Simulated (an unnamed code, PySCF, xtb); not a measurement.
Energy difference R1 + R2 → P1, each structure at its B3LYP-D3(BJ)/def2-TZVP stationary point, reached from a drawn start (curvature not checked).
R1: H2O (SMILES O), charge 0, multiplicity 1.
P1, Ge2H8O2 (SMILES [OH][GeH3].[OH][GeH3]) (charge 0, multiplicity 1):
```xyz
12

Ge    -1.78988    -0.70795     1.02550
H     -2.54910    -1.95726     1.50880
H     -1.86969    -0.53004    -0.49031
H     -2.25246     0.54053     1.79345
O     -0.02385    -0.97334     1.32933
H      0.18007    -1.19086     2.24422
Ge     1.51939     0.83500    -1.64587
H      1.69161     2.16713    -2.38858
H      0.45081    -0.04221    -2.33485
H      2.85360     0.06190    -1.58215
O      0.97775     1.28980    -0.00620
H      0.81186     0.50711     0.54665
```
R2, Ge2H6O (SMILES [GeH3][O][GeH3]) (charge 0, multiplicity 1):
```json
[
 {"atom": "O", "x (Å)": "0.3660", "y (Å)": "-0.7397", "z (Å)": "0.0000"},
 {"atom": "Ge", "x (Å)": "-1.4171", "y (Å)": "-0.7549", "z (Å)": "0.0000"},
 {"atom": "H", "x (Å)": "-1.8145", "y (Å)": "-2.2373", "z (Å)": "0.0000"},
 {"atom": "H", "x (Å)": "-1.9321", "y (Å)": "-0.0343", "z (Å)": "-1.2626"},
 {"atom": "H", "x (Å)": "-1.9321", "y (Å)": "-0.0343", "z (Å)": "1.2626"},
 {"atom": "Ge", "x (Å)": "1.4593", "y (Å)": "0.6697", "z (Å)": "0.0000"},
 {"atom": "H", "x (Å)": "0.6209", "y (Å)": "1.9661", "z (Å)": "0.0000"},
 {"atom": "H", "x (Å)": "2.3248", "y (Å)": "0.5823", "z (Å)": "-1.2683"},
 {"atom": "H", "x (Å)": "2.3248", "y (Å)": "0.5823", "z (Å)": "1.2683"}
]
```

| level | reaction energy (eV) | minus MP2/CBS(aug-cc-pVTZ, aug-cc-pVQZ) + ΔCCSD(T)/aug-cc-pVTZ |
|---|---|---|
| GFN1-xTB | -0.751 | -0.618 |
| GFN2-xTB | -0.607 | -0.474 |
| HF/aug-cc-pVTZ | -0.006 | 0.127 |
| HF/aug-cc-pVQZ | 0.002 | 0.135 |
| SVWN5/def2-TZVPPD | -0.334 | -0.201 |
| PBE/def2-TZVPPD | -0.169 | -0.036 |
| PBE-D3(BJ)/def2-TZVPPD | -0.210 | -0.076 |
| BLYP/def2-TZVPPD | -0.115 | 0.019 |
| BLYP-D3(BJ)/def2-TZVPPD | -0.190 | -0.056 |
| revPBE/def2-TZVPPD | -0.076 | 0.057 |
| revPBE-D4/def2-TZVPPD | -0.172 | -0.039 |
| r2SCAN/def2-TZVPPD | -0.169 | -0.036 |
| r2SCAN-D3(BJ)/def2-TZVPPD | -0.184 | -0.051 |
| B3LYP/def2-TZVPPD | -0.122 | 0.011 |
| B3LYP-D3(BJ)/def2-TZVPPD | -0.182 | -0.048 |
| B3LYP-D4/def2-TZVPPD | -0.175 | -0.042 |
| PBE0-D3(BJ)/def2-TZVPPD | -0.179 | -0.045 |
| PBE0-D4/def2-TZVPPD | -0.175 | -0.042 |
| BHLYP-D4/def2-TZVPPD | -0.150 | -0.017 |
| M06-2X/def2-TZVPPD | -0.151 | -0.018 |
| CAM-B3LYP/def2-TZVPPD | -0.161 | -0.027 |
| CAM-B3LYP-D3(BJ)/def2-TZVPPD | -0.193 | -0.060 |
| CAM-B3LYP-D4/def2-TZVPPD | -0.195 | -0.062 |
| wB97X-V/def2-TZVPPD | -0.161 | -0.028 |
| wB97M-V/def2-TZVPPD | -0.162 | -0.029 |
| B2PLYP/def2-TZVPPD | -0.126 | 0.007 |
| B2PLYP-D3(BJ)/def2-TZVPPD | -0.149 | -0.016 |
| B2PLYP-D4/def2-TZVPPD | -0.153 | -0.020 |
| MP2/aug-cc-pVDZ | -0.180 | -0.047 |
| MP2/aug-cc-pVTZ | -0.136 | -0.003 |
| MP2/aug-cc-pVQZ | -0.124 | 0.009 |
| MP2/CBS(aug-cc-pVTZ, aug-cc-pVQZ) | -0.121 | 0.013 |
| SCS-MP2/aug-cc-pVDZ | -0.157 | -0.024 |
| SCS-MP2/aug-cc-pVTZ | -0.112 | 0.021 |
| SCS-MP2/aug-cc-pVQZ | -0.099 | 0.034 |
| CCSD/aug-cc-pVDZ | -0.174 | -0.041 |
| CCSD/aug-cc-pVTZ | -0.127 | 0.006 |
| CCSD(T)/aug-cc-pVDZ | -0.197 | -0.064 |
| CCSD(T)/aug-cc-pVTZ | -0.148 | -0.015 |
| MP2/CBS(aug-cc-pVTZ, aug-cc-pVQZ) + ΔCCSD(T)/aug-cc-pVTZ | -0.133 | 0.000 |

 The comparison column counts from a level with limits of its own.

P less R. No zero-point or thermal terms; no spin–orbit coupling. One arrangement of each flexible species, with no search for the lowest. No counterpoise correction.

Cores are frozen in the correlated methods. In cc and def2 sets filled d and f shells under p-block atoms count as core. CBS(a, b) extrapolates the correlation energy as X⁻³ and adds the Hartree–Fock energy of set b.

Codes used: unnamed code (Gaussian orbitals); PySCF for M06-2X and the D3/D4 terms; xtb for the GFN methods. No computed number here is a measurement.

The unnamed code is a first-principles code.
